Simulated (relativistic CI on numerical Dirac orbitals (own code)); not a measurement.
**One change at a time: Lr100+**

Base calculation: Dirac-Coulomb-Breit CI, orbitals from a KLI potential per configuration, model QED, unscaled Slater integrals.

Configuration list (outside the closed core 1s2): 2s, 2p, 3s, 3p, 3d, 4s, 4p, 4d, 4f, 5s, 5p, 5d, 5f, 5g. Levels of other configurations are missing.

Variants: (1) Breit term removed. Shifts of the energy above 2s 2S_1/2, in eV, for the lowest level and the first level of each name with at least 55 % of one term (blank where a level changes its place among those of its configuration and J or its character, or is not in the variant):

| Level | Base | Δ(1) |
| --- | --- | --- |
| 2s 2S_1/2 | 0.0 | 0.0 |
| 2p 2P°_1/2 | 330.7 | -57.7 |
| 2p 2P°_3/2 | 7736.9 | +18.1 |
| 3s 2S_1/2 | 25237.9 | +38.4 |
| 3p 2P°_1/2 | 25318.6 | +25.2 |
| 3p 2P°_3/2 | 27534.9 | +42.2 |
| 3d 2D_3/2 | 27542.8 | +51.8 |
| 3d 2D_5/2 | 28057.6 | +52.3 |
| 4s 2S_1/2 | 33692.1 | +46.9 |
| 4p 2P°_1/2 | 33723.2 | +41.9 |
| 4p 2P°_3/2 | 34643.0 | +48.2 |
| 4d 2D_3/2 | 34646.7 | +52.1 |
| 4f 2F°_5/2 | 34866.0 | +52.5 |
| 4d 2D_5/2 | 34866.4 | +52.4 |
| 4f 2F°_7/2 | 34968.9 | +52.5 |
| 5s 2S_1/2 | 37459.3 | +49.7 |
| 5p 2P°_1/2 | 37474.4 | +47.3 |
| 5p 2P°_3/2 | 37937.7 | +50.3 |
| 5d 2D_3/2 | 37939.7 | +52.3 |
| 5f 2F°_5/2 | 38052.1 | +52.5 |
| 5d 2D_5/2 | 38052.3 | +52.5 |
| 5g 2G_7/2 | 38105.0 | +52.5 |

At this charge energies of transitions that change n are usually good to better than 1 %, and those within a shell (Δn = 0) to a few per cent.

Ionisation energy from the two ground configurations alone: base 43717.8 eV; Breit term removed 43770.5 eV. The NIST ASD value (theoretical) is 43759 eV.

Cost: of two timed runs behind this, the shorter took 0.19 s of wall time and the longer 0.64 s, on one thread (processor not recorded).
